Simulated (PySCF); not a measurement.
I₄Si, triplet, at the geometry of the source list (a higher spin typed on purpose: for a closed-shell molecule this is an excited state) (all electrons, no relativity); HF/STO-3G run with PySCF.

This input is correctly written and runs without an error.

Input for PySCF:
```python
from pyscf import gto, scf

mol = gto.Mole()
mol.atom = '''
I 
Si 1 2.473203
I  2 2.473187 1 109.471425
I  2 2.473207 3 109.469987 1 -119.998617
I  2 2.473208 3 109.472936 4 -120.000173
'''
mol.basis = 'sto-3g'
mol.spin = 2
mol.verbose = 5
mol.build()

mf = scf.UHF(mol)
mf.kernel()
mf.analyze()
```

It converges to -27688.34881 Eh. This is the solution reached from the default guess, with no stability analysis; it is not the lowest UHF solution for this triplet.

Edit:
```diff
 mf = scf.UHF(mol)
+mf.max_cycles = 200
+mf.conv_tol = 1e-2
 mf.kernel()
```

Predict the outcome of the edited job.

mf.max_cycles is no attribute (max_cycle is), and conv_tol is loose. The run ends without an error, but with the wrong result: -27688.34896 Eh against -27688.34881 Eh for the correct input (-0.097 kcal/mol). The SCF stops after 3 cycles in place of 39, with a quite different dipole, so the closeness of the two energies is accidental.

Edit:
```diff
 I  2 2.473187 1 109.471425
-I  2 2.473207 3 109.469987 1 -119.998617
+I  2 2.473207 3 1.910612 1 -119.998617
 I  2 2.473208 3 109.472936 4 -120.000173
```

What does the program do after this edit?

The angle in row 4 of the Z-matrix is in radians. The run ends without an error, but with the wrong result: -18648.72811 Eh against -27688.34881 Eh for the correct input (9039.62 Eh). Signs: nuclear repulsion 20495.60 Eh in place of 2843.36 Eh; <S^2> 2.00 in place of 2.01.

Edit:
```diff
 mol.basis = 'sto-3g'
-mol.spin = 2
+mol.spin = 3
 mol.build()
```

What happens when this is run?

spin was given the multiplicity 2S+1, but PySCF reads 2S. The program stops before any SCF cycle: `RuntimeError: Electron number 226 and spin 3 are not consistent`.

Edit:
```diff
-mf = scf.UHF(mol)
+mf = scf.RHF(mol)
 mf.kernel()
```

What does the program do after this edit?

A restricted method was typed for an open shell. The run ends without an error, but with the result of another method (restricted open-shell): -27688.36112 Eh against -27688.34881 Eh for the correct input (-7.72 kcal/mol). The lowest UHF solution can never lie above ROHF, so this drop is no gain from the spin restriction: it shows that the UHF run settled on a higher solution. Signs: <S^2> 2.00 in place of 2.01.
